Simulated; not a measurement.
Final energies of IrC in kcal/mol relative to the state "doublet", each level at its own relaxed geometry (unnamed code in def2-TZVP with def2 ECPs; the program runs unrestricted). These are local relaxations, not a global search.

The multiplicity alone is fixed; the levels may sit in different spatial states of the open shells. CCSD(T) was run as well and is left out as doubtful (T1 = 0.072).

The structure taken as zero, at PBE0/def2-TZVP with def2 ECPs:

```xyz
2

Ir     0.0090     0.0018    -0.8146
C     -0.0090    -0.0018     0.8146
```
Charge 0, spin multiplicity 2.

| state | ends at PBE0 as | PBE | r2SCAN | B3LYP (VWN5) | PBE0 |
|---|---|---|---|---|---|
| sextet | bonds of the start (C∞v) | 106.2 | 90.4 | 99.1 | ? |
| quartet | bonds of the start (C∞v) | 45.5 | 37.0 | 42.2 | ? |
| doublet | bonds of the start (C∞v) | 0.0 | 0.0 | 0.0 | 0.0 |

Question: Estimate the withheld PBE0 energies.

Answer: 
- sextet, PBE0: 93.6
- quartet, PBE0: 40.3

Spin–orbit coupling is left out, which matters for heavy atoms.
